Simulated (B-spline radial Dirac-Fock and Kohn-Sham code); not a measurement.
## Magnetic form factor of the 6d shell of Hs⁶⁺

System: hassium as Hs⁶⁺, [Rn] 5f14 6d2 (predicted ground configuration).

Input file task.json (cfg lists n, l and occupation; rrms is the nuclear radius in fm):

```json
{"items": [{
  "Z": 108,
  "q": 6,
  "cfg": [[1, 0, 2], [2, 0, 2], [2, 1, 6], [3, 0, 2], [3, 1, 6], [3, 2, 10], [4, 0, 2], [4, 1, 6], [4, 2, 10], [4, 3, 14], [5, 0, 2], [5, 1, 6], [5, 2, 10], [5, 3, 14], [6, 0, 2], [6, 1, 6], [6, 2, 2]],
  "A": 269,
  "rrms": 5.9666,
  "do": ["scatter"],
  "s": [0.0, 0.05, 0.1, 0.15, 0.2, 0.25, 0.3, 0.35, 0.4, 0.45, 0.5, 0.6, 0.7, 0.8, 0.9, 1.0, 1.1, 1.2, 1.4, 1.6, 1.8, 2.0, 2.5, 3.0, 3.5, 4.0, 5.0, 6.0],
  "pz": [0, 0.1, 0.14, 0.19, 0.26, 0.37, 0.51, 0.7, 0.97, 1.3, 1.9, 2.6, 3.6, 4.9, 6.8, 9.4, 13.0, 18.0, 25.0, 35.0, 48.0],
  "hv_scatter": [1000, 8047.8, 10000, 20000, 100000, 200000, 500000, 1000000]
}]}
```

Run with: `python xray_run.py task.json out`

Model: Dirac-Fock densities. Program: a B-spline atomic structure program. ⟨j_K⟩ is the integral of the 6d radial density with the spherical Bessel function j_K(4πsr), s = sin θ/λ.

```
s (Å⁻¹)     ⟨j0⟩     ⟨j2⟩     ⟨j4⟩
      0   1.0000   0.0000   0.0000
   0.05   0.9451   0.0217   0.0002
    0.1   0.7958   0.0782   0.0025
   0.15   0.5915   0.1479   0.0109
    0.2   0.3792   0.2069   0.0279
   0.25   0.1971   0.2385   0.0527
    0.3   0.0659   0.2380   0.0806
   0.35  -0.0117   0.2108   0.1057
    0.4  -0.0449   0.1676   0.1230
   0.45  -0.0477   0.1196   0.1300
    0.5  -0.0341   0.0752   0.1268
    0.6   0.0042   0.0139   0.0987
    0.7   0.0278  -0.0096   0.0604
    0.8   0.0317  -0.0092   0.0280
    0.9   0.0242   0.0000   0.0076
      1   0.0135   0.0093  -0.0018
    1.1   0.0044   0.0148  -0.0035
    1.2  -0.0013   0.0164  -0.0012
    1.4  -0.0035   0.0117   0.0061
    1.6   0.0004   0.0046   0.0098
```

Radial moments of the shell: ⟨r²⟩ = 3.053, ⟨r⁴⟩ = 13.65, ⟨r⁶⟩ = 84.43 in powers of bohr.

Values without a named source are computed, but for edge energies of neutral atoms, which are taken from tables.
